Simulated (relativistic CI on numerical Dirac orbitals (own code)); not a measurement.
# Inner-shell lines of Fl⁸⁹⁺

Calculated at this level of theory: Dirac-Coulomb-Breit CI, orbitals from a KLI potential per configuration, model QED (radiative potential, 1s self-energy scaled to tabulated hydrogen-like ionisation energies up to Z = 110 and extrapolated), valence Slater integrals scaled by 0.85 (own radial code, finite nucleus).

CI space (outside the closed core 2s2 2p6 3s2 3p6): 1s²3d⁷, 1s3d⁷4p. Levels of other configurations are missing.

The table holds the strongest lines. The upper levels have an inner-shell vacancy. Auger decay, open to those above the ionisation limit, is not computed, and radiative decays to configurations outside the model are missing too. Absolute energies can be off by a few tenths of a per cent, and at this charge the scaling can make term splittings too narrow, so close lines can change order. LS names give the leading component, which can be well under half, for lower levels too. Brackets number the levels in order of energy.

```
    λ (Å)                  Upper              Lower   A (s⁻¹)  gA (s⁻¹)
0.0622916   1s3d⁷4p ²I°13/2 [36]  1s²3d⁷ ²H11/2 [6]  3.64e+15  5.10e+16
0.0619233   1s3d⁷4p ⁴G°11/2 [94]   1s²3d⁷ ⁴F9/2 [1]  8.51e+15  1.02e+17
0.0619232   1s3d⁷4p ²D°5/2 [102]   1s²3d⁷ ²P3/2 [2]  8.19e+15  4.91e+16
0.0619231   1s3d⁷4p ²F°7/2 [109]   1s²3d⁷ ²D5/2 [3]  9.09e+15  7.28e+16
 0.061923    1s3d⁷4p ²G°9/2 [95]   1s²3d⁷ ⁴F9/2 [1]  8.37e+15  8.37e+16
0.0619197   1s3d⁷4p ²G°9/2 [133]  1s²3d⁷ ²H11/2 [6]  4.98e+15  4.98e+16
0.0619176   1s3d⁷4p ⁴D°7/2 [149]   1s²3d⁷ ⁴P5/2 [8]  6.24e+15  4.99e+16
0.0619175   1s3d⁷4p ⁴F°7/2 [125]   1s²3d⁷ ⁴F7/2 [4]  6.31e+15  5.05e+16
0.0619171   1s3d⁷4p ⁴G°9/2 [126]   1s²3d⁷ ⁴F7/2 [4]  6.56e+15  6.56e+16
0.0619163  1s3d⁷4p ²I°13/2 [148]  1s²3d⁷ ²H11/2 [6]  7.86e+15  1.10e+17
0.0619162  1s3d⁷4p ⁴G°11/2 [134]   1s²3d⁷ ⁴F9/2 [5]  6.07e+15  7.28e+16
0.0619159   1s3d⁷4p ⁴F°9/2 [137]   1s²3d⁷ ⁴F9/2 [5]  4.66e+15  4.66e+16
0.0619154   1s3d⁷4p ²F°7/2 [174]  1s²3d⁷ ²F5/2 [11]  5.76e+15  4.60e+16
0.0619151   1s3d⁷4p ²G°9/2 [171]  1s²3d⁷ ²F7/2 [10]  6.13e+15  6.13e+16
0.0619142  1s3d⁷4p ²H°11/2 [161]  1s²3d⁷ ²H11/2 [6]  6.14e+15  7.37e+16
0.0619131   1s3d⁷4p ²G°7/2 [195]  1s²3d⁷ ²H9/2 [15]  5.54e+15  4.43e+16
0.0619106   1s3d⁷4p ²F°7/2 [223]  1s²3d⁷ ²D5/2 [18]  8.80e+15  7.04e+16
0.0619092  1s3d⁷4p ²I°11/2 [208]  1s²3d⁷ ²H9/2 [15]  7.78e+15  9.34e+16
0.0619089   1s3d⁷4p ²G°7/2 [213]  1s²3d⁷ ²G7/2 [16]  5.55e+15  4.44e+16
0.0619024   1s3d⁷4p ²F°5/2 [232]  1s²3d⁷ ²D3/2 [19]  7.94e+15  4.76e+16
```

Cost: the run behind this took 0.53 s (wall time) on one thread (processor not recorded).
